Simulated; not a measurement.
Consider the formal exchange of groups at a C–Si bond: `CC(F)[SiH2]F` + `C=N` → `CC(F)C=N` + `F[SiH3]`.

Calculated with an electronic-structure code (gas phase, PBE0-D4/def2-TZVP geometries, no zero-point term in ΔE). CCSD(T)/CBS adds triple-zeta CCSD(T) − MP2 to the extrapolated MP2 energy (def2 sets, frozen cores). This one scheme is used for every species. Functionals use def2-TZVPP. Each species was taken in one conformer, which may not be the lowest.

| level | ΔE (kJ/mol) |
| --- | --- |
| PBE-D4 | -10.6 |
| B2PLYP | -13.6 |
| PBE0 | -14.3 |
| MP2/def2-TZVPP | -16.7 |
| CCSD(T)/def2-TZVPP | -14.9 |
| MP2/def2-QZVPP | -15.2 |
| HF/CBS(def2) | -19.1 |
| CCSD/CBS(def2) | -12.3 |

What does CCSD(T)/CBS give? (Best estimate.)

Computed: -12.4 kJ/mol. The listed levels differ from it by 1.8, -1.2, -1.9, -4.3, -2.5, -2.8, -6.7, 0.1 kJ/mol.

Largest T1 diagnostic among the species: 0.012.

CCSD(T)/CBS has its own doubt, a few kJ/mol and more with outer-core shells, so smaller differences from it don't rank the levels.

Wall-clock times of runs on species here: CCSD(T)/def2-TZVPP single point (4 runs), 1.4 s to 2.6 min each. They ran on 2 to 4 threads of Arm Neoverse V1 or Arm Neoverse V2 (where recorded). Some shared hosts; development build.
